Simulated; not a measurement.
The aim was a calculation of C3H3, doublet (typed; the unrestricted solution is spin-contaminated), geometry from GFN2-xTB with HF/def2-SV(P).

The program was given this input:
Input:
```yaml
crystal:
  periodic: [false, false, false]
  atoms:
    - {symbol: C, position_ang: [1.52871935, -0.01171294, 0.03074055]}
    - {symbol: C, position_ang: [0.33439631, -0.00256212, 0.00672427]}
    - {symbol: C, position_ang: [-1.12244328, 0.00860008, -0.02257087]}
    - {symbol: H, position_ang: [-1.47180365, -0.69722328, -0.77424870]}
    - {symbol: H, position_ang: [-1.50339066, -0.27910226, 0.95587959]}
    - {symbol: H, position_ang: [-1.46883993, 1.01037543, -0.27099463]}
basis:
  gaussian:
    orbitals: def2-SV_P_.json
hamiltonian:
  xc: hf
total_charge: 1
magnetization: {spin_polarized: true, initial_magnetization: 1}
```
The basis file holds def2-SV(P) in the JSON format of the Basis Set Exchange.

The log (banner, timings and long lists left out):

```
Error: a molecule whose nuclei and cores have a total charge of 21 cannot have a net charge of 1 together with 1 unpaired electrons
```

### Question
What went wrong, and how is it mended?

### Answer
The charge was typed as 1. The program stops before any SCF cycle: `Error: a molecule whose nuclei and cores have a total charge of 21 cannot have a net charge of 1 together with 1 unpaired electrons`. Mend: total_charge 0.
```diff
   xc: hf
-total_charge: 1
 magnetization: {spin_polarized: true, initial_magnetization: 1}
```
The mended run converges to -115.10101 Eh.
